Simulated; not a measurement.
Reactions of `C[BH][GeH2][CH3]`.

Isolated molecules relaxed with PBE0-D4/def2-TZVP; ΔE leaves out vibrations. CCSD(T)/CBS adds triple-zeta CCSD(T) − MP2 to the extrapolated MP2 energy (def2 sets, frozen cores). This one scheme is used for every species, atoms too. DFT in def2-TZVPP. B3LYP here is the variant with VWN-RPA as its local correlation; programs differ in this. Open shells (•) are unrestricted, without spin–orbit coupling. Spin–orbit coupling would lower the free atoms: a little for B, C; clearly for Ge. def2 core potentials past Kr. Bonds to Ge, I, Se are less sure, by a few kJ/mol each and by 10 to 20 or more in all where they break to atoms, as the def2 sets lack core-valence functions. Scalar relativity is left out up to krypton. Each species was taken in one conformer, which may not be the lowest.

```tsv
reaction	r2SCAN-D4 (kJ/mol)	HF/CBS(def2) (kJ/mol)	ωB97X-V (kJ/mol)	B3LYP-D4 (kJ/mol)
`C[BH][GeH2][CH3]` + H₂Se → `[CH3][GeH2][SeH]` + `BC`	-71	-88	-72	-74
`C[BH][GeH2][CH3]` + `[AlH3]` → `[CH3][GeH2][BH][AlH2]` + CH₄	12	20	17	15
`C[BH][GeH2][CH3]` + H₂ → `C[BH][GeH3]` + CH₄	-45	-65	-46	-47
`C[BH][GeH2][CH3]` → `[BH2][GeH2][CH3]` + `[CH2]` (triplet)	471	333	497	482
`C[BH][GeH2][CH3]` + HI → `CBI` + `[CH3][GeH3]`	-94	-98	-90	-90
`C[BH][GeH2][CH3]` → `CC[BH][GeH3]`	33	31	31	32
`C[BH][GeH2][CH3]` → B• + 2 C• + Ge• + 9 H•	4503	3447	4498	4487
`C[BH][GeH2][CH3]` + CH₃OH → `CBOC` + `[CH3][GeH3]`	-169	-179	-168	-171
`C[BH][GeH2][CH3]` + CH₃NH₂ → `CBNC` + `[CH3][GeH3]`	-167	-169	-165	-168
`C[BH][GeH2][CH3]` + H–F → `[CH3][GeH2][F]` + `BC`	-78	-113	-83	-80
```

Task: Give the CCSD(T)/CBS values in the same order. (An estimate is asked.)

Result: The calculation gave: -71, 13, -41, 487, -93, 34, 4483, -164, -162, -68 kJ/mol.

Largest T1 diagnostic: 0.014, for B•.

Wall times of runs on species here (2 to 13 atoms): PBE0-D4/def2-TZVPP single point (21 runs), 0.05 to 4.4 s each; r2SCAN-D4/def2-TZVPP single point (21 runs), 0.2 to 7 s each; PBE0-D4/def2-TZVP relaxation (21 runs), 0.15 s to 1.8 min each; PBE0-D4/def2-TZVP vibrational analysis (18 runs), 0.15 s to 3.1 min each. They ran on 2 to 4 threads of various AMD EPYC, Arm Neoverse and Intel Xeon processors (where recorded). Some hosts were shared with other jobs. The program was a development build.
